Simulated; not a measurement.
Tl44+, 37 electrons, occupied as [Ar] 3d10 4s1.5 4p6 4d1 5s0.5 (fractional occupations, a model configuration).

Method: Dirac Kohn-Sham, AM05, spin-unpolarised, spherical densities, finite nucleus; open shells are shared between the two j in proportion to 2j + 1; Fermi nuclear charge, rms radius 5.4759 fm; computed with a radial shooting solver on a logarithmic mesh with Libxc functionals.

Energy parts (eV):
part                       energy
total                  -515994.93
kinetic                 602788.59
electron-nucleus      -1219332.40
Hartree                 108291.37
exchange-correlation     -7742.49

Orbitals (lengths in bohr, moments of r in powers of bohr; r(90%) holds 90 % of the orbital's charge):
| orbital | occ. | eigenvalue (eV) | r(90%) | <r> | <1/r> | <r^4> |
|---|---|---|---|---|---|---|
| 1s1/2 | 2 | -87525.54 | 0.0299 | 0.01633 | 99.29 | 3.769e-07 |
| 2s1/2 | 2 | -17344.34 | 0.107 | 0.06806 | 24.53 | 0.00005406 |
| 2p1/2 | 2 | -16746.61 | 0.0934 | 0.05587 | 24.49 | 0.00003191 |
| 2p3/2 | 4 | -14681.68 | 0.105 | 0.06464 | 19.70 | 0.00005067 |
| 3s1/2 | 2 | -5702.929 | 0.257 | 0.1750 | 9.121 | 0.001851 |
| 3p1/2 | 2 | -5438.249 | 0.249 | 0.1652 | 9.035 | 0.001593 |
| 3p3/2 | 4 | -4965.131 | 0.269 | 0.1804 | 7.788 | 0.002202 |
| 3d3/2 | 4 | -4535.511 | 0.242 | 0.1565 | 7.674 | 0.001416 |
| 3d5/2 | 6 | -4433.424 | 0.248 | 0.1611 | 7.394 | 0.001558 |
| 4s1/2 | 1.5 | -2634.409 | 0.501 | 0.3537 | 4.341 | 0.02757 |
| 4p1/2 | 2 | -2518.974 | 0.500 | 0.3494 | 4.268 | 0.02713 |
| 4p3/2 | 4 | -2366.371 | 0.531 | 0.3719 | 3.844 | 0.03446 |
| 4d3/2 | 0.4 | -2183.818 | 0.523 | 0.3590 | 3.728 | 0.03178 |
| 4d5/2 | 0.6 | -2151.182 | 0.531 | 0.3653 | 3.634 | 0.03387 |
| 5s1/2 | 0.5 | -1507.514 | 0.839 | 0.6048 | 2.497 | 0.2240 |
| 5p1/2 | 0 | -1452.105 | 0.847 | 0.6068 | 2.456 | 0.2310 |
| 5p3/2 | 0 | -1385.538 | 0.887 | 0.6365 | 2.268 | 0.2782 |
| 6s1/2 | 0 | -978.6809 | 1.27 | 0.9250 | 1.624 | 1.196 |

The highest occupied level is 5s1/2 at -1507.5 eV. Summed over all electrons, <r^2> = 2.090 bohr^2, which gives a Langevin (diamagnetic) susceptibility term of -1.66 x 10^-6 cm^3/mol.

Run time: the run behind this took 0.15 s on one thread (processor not recorded).
